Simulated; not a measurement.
Reaction (formal exchange of groups at a Zn–O bond): `CC(C)(C)[O][Zn][F]` + `C[CH](C)[GaH2]` → `[F][Zn][GaH2]` + `CC(C)OC(C)(C)C`

Isolated molecules relaxed with PBE0-D4/def2-TZVP; ΔE leaves out vibrations. CCSD(T)/CBS adds triple-zeta CCSD(T) − MP2 to the extrapolated MP2 energy (def2 sets, frozen cores). Functionals use def2-TZVPP. B3LYP here is the variant with VWN-RPA as its local correlation; programs differ in this. HSE06 is defined as in plane-wave codes. For Ga outer-core shells are correlated without core-valence functions, which leaves a few kJ/mol of doubt a bond. Scalar relativity is left out up to krypton. Each species was taken in one conformer, which may not be the lowest.

```json
{"level": "LDA (SPW92)", "ΔE (kcal/mol)": "-2.9", "difference from CCSD(T)/CBS": "-5.2"}
{"level": "PBE-D4", "ΔE (kcal/mol)": "-1.3", "difference from CCSD(T)/CBS": "-3.6"}
{"level": "revPBE-D4", "ΔE (kcal/mol)": "-0.8", "difference from CCSD(T)/CBS": "-3.1"}
{"level": "BLYP-D4", "ΔE (kcal/mol)": "-0.7", "difference from CCSD(T)/CBS": "-3.0"}
{"level": "r2SCAN-D4", "ΔE (kcal/mol)": "0.0", "difference from CCSD(T)/CBS": "-2.3"}
{"level": "B97M-V", "ΔE (kcal/mol)": "-0.8", "difference from CCSD(T)/CBS": "-3.1"}
{"level": "PBE0-D4", "ΔE (kcal/mol)": "-1.9", "difference from CCSD(T)/CBS": "-4.2"}
{"level": "B3LYP-D4", "ΔE (kcal/mol)": "-1.5", "difference from CCSD(T)/CBS": "-3.8"}
{"level": "r2SCANh-D4", "ΔE (kcal/mol)": "-0.4", "difference from CCSD(T)/CBS": "-2.7"}
{"level": "HSE06-D4", "ΔE (kcal/mol)": "-1.7", "difference from CCSD(T)/CBS": "-4.0"}
{"level": "CAM-B3LYP-D4", "ΔE (kcal/mol)": "-1.5", "difference from CCSD(T)/CBS": "-3.8"}
{"level": "ωB97X-V", "ΔE (kcal/mol)": "-0.8", "difference from CCSD(T)/CBS": "-3.1"}
{"level": "ωB97M-V", "ΔE (kcal/mol)": "-2.0", "difference from CCSD(T)/CBS": "-4.3"}
{"level": "B2PLYP", "ΔE (kcal/mol)": "0.9", "difference from CCSD(T)/CBS": "-1.4"}
{"level": "PBE-QIDH", "ΔE (kcal/mol)": "1.1", "difference from CCSD(T)/CBS": "-1.2"}
{"level": "PBE", "ΔE (kcal/mol)": "-1.0", "difference from CCSD(T)/CBS": "-3.3"}
{"level": "revPBE", "ΔE (kcal/mol)": "0.1", "difference from CCSD(T)/CBS": "-2.2"}
{"level": "BLYP", "ΔE (kcal/mol)": "-0.6", "difference from CCSD(T)/CBS": "-2.9"}
{"level": "r2SCAN", "ΔE (kcal/mol)": "0.4", "difference from CCSD(T)/CBS": "-1.9"}
{"level": "PBE0", "ΔE (kcal/mol)": "-1.5", "difference from CCSD(T)/CBS": "-3.8"}
{"level": "r2SCANh", "ΔE (kcal/mol)": "0.0", "difference from CCSD(T)/CBS": "-2.3"}
{"level": "HSE06", "ΔE (kcal/mol)": "-1.4", "difference from CCSD(T)/CBS": "-3.7"}
{"level": "BHLYP", "ΔE (kcal/mol)": "-2.3", "difference from CCSD(T)/CBS": "-4.6"}
{"level": "CAM-B3LYP", "ΔE (kcal/mol)": "-1.2", "difference from CCSD(T)/CBS": "-3.5"}
{"level": "LC-ωPBE", "ΔE (kcal/mol)": "1.6", "difference from CCSD(T)/CBS": "-0.7"}
{"level": "RPA@PBE/def2-TZVPP", "ΔE (kcal/mol)": "2.5", "difference from CCSD(T)/CBS": "0.2"}
{"level": "HF/def2-SVP", "ΔE (kcal/mol)": "-3.1", "difference from CCSD(T)/CBS": "-5.4"}
{"level": "MP2/def2-SVP", "ΔE (kcal/mol)": "2.4", "difference from CCSD(T)/CBS": "0.1"}
{"level": "CCSD/def2-SVP", "ΔE (kcal/mol)": "-0.7", "difference from CCSD(T)/CBS": "-3.0"}
{"level": "CCSD(T)/def2-SVP", "ΔE (kcal/mol)": "-0.9", "difference from CCSD(T)/CBS": "-3.2"}
{"level": "HF/def2-TZVPP", "ΔE (kcal/mol)": "-1.9", "difference from CCSD(T)/CBS": "-4.2"}
{"level": "MP2/def2-TZVPP", "ΔE (kcal/mol)": "4.5", "difference from CCSD(T)/CBS": "2.2"}
{"level": "SCS-MP2/def2-TZVPP", "ΔE (kcal/mol)": "3.7", "difference from CCSD(T)/CBS": "1.4"}
{"level": "CCSD(T)/def2-TZVPP", "ΔE (kcal/mol)": "1.9", "difference from CCSD(T)/CBS": "-0.4"}
{"level": "HF/def2-QZVPP", "ΔE (kcal/mol)": "-1.1", "difference from CCSD(T)/CBS": "-3.4"}
{"level": "MP2/def2-QZVPP", "ΔE (kcal/mol)": "4.9", "difference from CCSD(T)/CBS": "2.6"}
{"level": "SCS-MP2/def2-QZVPP", "ΔE (kcal/mol)": "4.2", "difference from CCSD(T)/CBS": "1.9"}
{"level": "HF/CBS(def2)", "ΔE (kcal/mol)": "-1.0", "difference from CCSD(T)/CBS": "-3.3"}
{"level": "MP2/CBS(def2)", "ΔE (kcal/mol)": "4.8", "difference from CCSD(T)/CBS": "2.5"}
{"level": "CCSD/CBS(def2)", "ΔE (kcal/mol)": "1.9", "difference from CCSD(T)/CBS": "-0.4"}
{"level": "CCSD(T)/CBS", "ΔE (kcal/mol)": "2.3", "difference from CCSD(T)/CBS": "0"}
```

Largest T1 diagnostic among the species: 0.016.

Leaving LDA and LC-ωPBE aside and taking each functional with its dispersion term where it has one, the values, not all of them listed here, spread over 3.2 kcal/mol, from BHLYP-D4 to PBE-QIDH. LDA lies −1.9 kcal/mol from PBE without D4. In def2-TZVPP, CCSD(T) changes the Hartree–Fock value by +3.9 kcal/mol (the triples alone add +0.4 kcal/mol) and MP2 changes it by +6.4 kcal/mol.

CCSD(T)/CBS has its own doubt, a few kJ/mol and more with outer-core shells, so smaller differences from it don't rank the levels.

Wall-clock times of runs on species here (5 to 24 atoms): PBE0-D4/def2-TZVPP single point (4 runs), 2.7 to 3.7 s each on 2 to 4 threads, plus one NVIDIA H100 GPU for 2 of the runs; BLYP-D4/def2-TZVPP single point (4 runs), 1.8 to 4.9 s each on 2 to 4 threads, plus one NVIDIA H100 GPU for 2 of the runs; B3LYP-D4/def2-TZVPP single point (4 runs), 4.3 to 5.5 s each on 2 to 4 threads, plus one NVIDIA H100 GPU for 2 of the runs; CCSD(T)/def2-SVP single point (2 runs), 6 to 7.5 s each on 4 threads, plus one NVIDIA H100 GPU for one of the runs; MP2/def2-QZVPP single point (2 runs), 8.5 to 23 s each on 4 threads, plus one NVIDIA H100 GPU for one of the runs; PBE0-D4/def2-TZVP vibrational analysis (3 runs), 67 s to 4.9 min each on 2 to 4 threads, plus one NVIDIA H100 GPU for one of the runs. They ran on AMD EPYC 7R13 or Arm Neoverse V2 (where recorded). Some hosts and some GPUs were shared, and the program was a development build.
